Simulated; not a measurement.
Reactions of AlH9Si3 (`[AlH2][SiH]([SiH3])[SiH3]`).

Program: an electronic-structure code. Geometries: PBE0-D4/def2-TZVP. ΔE: electronic, gas phase. CCSD(T)/CBS is the MP2 limit (def2-TZVPP, def2-QZVPP) plus CCSD(T) − MP2 in def2-TZVPP, frozen cores. This one scheme is used for every species. Double bonds are as drawn, so ΔE can hold a change between cis and trans. Functionals use def2-TZVPP. For Se outer-core shells are correlated without core-valence functions, which leaves a few kJ/mol of doubt a bond. Scalar relativity is left out up to krypton. Each species was taken in one conformer, which may not be the lowest.

```json
{"reaction": "`[AlH2][SiH]([SiH3])[SiH3]` + `COB(O)O` → `COB(O)O[SiH3]` + `[AlH2][SiH2][SiH3]`", "CCSD/CBS(def2) (eV)": "-0.64", "r2SCAN-D4 (eV)": "-0.54"}
{"reaction": "`[AlH2][SiH]([SiH3])[SiH3]` + `C=N` → `[SiH3][SiH2][SiH3]` + `N=[CH][AlH2]`", "CCSD/CBS(def2) (eV)": "0.34", "r2SCAN-D4 (eV)": "0.41"}
{"reaction": "`[AlH2][SiH]([SiH3])[SiH3]` + `[NH2][AlH][Cl]` → `[SiH3][NH][AlH][Cl]` + `[AlH2][SiH2][SiH3]`", "CCSD/CBS(def2) (eV)": "-0.37", "r2SCAN-D4 (eV)": "-0.27"}
{"reaction": "`[AlH2][SiH]([SiH3])[SiH3]` + H₂ → `[AlH2][SiH2][SiH3]` + SiH₄", "CCSD/CBS(def2) (eV)": "-0.09", "r2SCAN-D4 (eV)": "0.04"}
{"reaction": "`[AlH2][SiH]([SiH3])[SiH3]` + `O=CBO[SiH3]` → `[AlH2][BH]O[SiH3]` + `O=C[SiH]([SiH3])[SiH3]`", "CCSD/CBS(def2) (eV)": "0.86", "r2SCAN-D4 (eV)": "0.88"}
{"reaction": "`[AlH2][SiH]([SiH3])[SiH3]` + `F[C]1=C[CH2][AlH]1` → `[AlH2][SiH2][SiH3]` + `F[C]1=C([SiH3])[CH2][AlH]1`", "CCSD/CBS(def2) (eV)": "0.08", "r2SCAN-D4 (eV)": "0.13"}
{"reaction": "`[AlH2][SiH]([SiH3])[SiH3]` + `CC(C)CN` → `C[CH]([AlH2])CN` + `C[SiH]([SiH3])[SiH3]`", "CCSD/CBS(def2) (eV)": "0.16", "r2SCAN-D4 (eV)": "0.18"}
{"reaction": "`[AlH2][SiH]([SiH3])[SiH3]` + `C/C=C/S` → `C/C=C\\[S][AlH2]` + `[SiH3][SiH2][SiH3]`", "CCSD/CBS(def2) (eV)": "-0.96", "r2SCAN-D4 (eV)": "-1.00"}
{"reaction": "`[AlH2][SiH]([SiH3])[SiH3]` + `C=C(N)S` → `C=C([SiH3])S` + `N[SiH]([AlH2])[SiH3]`", "CCSD/CBS(def2) (eV)": "-0.53", "r2SCAN-D4 (eV)": "-0.35"}
{"reaction": "`[AlH2][SiH]([SiH3])[SiH3]` + `NC(Cl)=[Se]` → `[SiH3]NC(Cl)=[Se]` + `[AlH2][SiH2][SiH3]`", "CCSD/CBS(def2) (eV)": "-0.33", "r2SCAN-D4 (eV)": "-0.21"}
```

**Question.** Give the CCSD(T)/CBS values in the same order. (An estimate is asked.)

**Answer.** The program gave: -0.60, 0.36, -0.34, -0.02, 0.88, 0.09, 0.17, -0.99, -0.51, -0.31 eV.

Largest T1 diagnostic: 0.016, for `O=C[SiH]([SiH3])[SiH3]`.

Wall-clock times of runs on species here (2 to 16 atoms): PBE0-D4/def2-TZVPP single point (26 runs), 0.05 to 5.5 s each on 2 to 4 threads, plus one NVIDIA H100 GPU for one of the runs; CCSD(T)/def2-QZVPP single point (3 runs), 0.15 to 21 s each on 2 threads; PBE0-D4/def2-TZVP relaxation (26 runs), 0.15 s to 2 min each on 2 to 4 threads, plus one NVIDIA H100 GPU for one of the runs; CCSD(T)/def2-TZVPP single point (26 runs), 0.1 s to 16 min each on 2 to 4 threads, plus one NVIDIA H100 GPU for one of the runs. They ran on various AMD EPYC, Arm Neoverse and Intel Xeon processors (where recorded). Some hosts and some GPUs were shared with other jobs. The program was a development build.
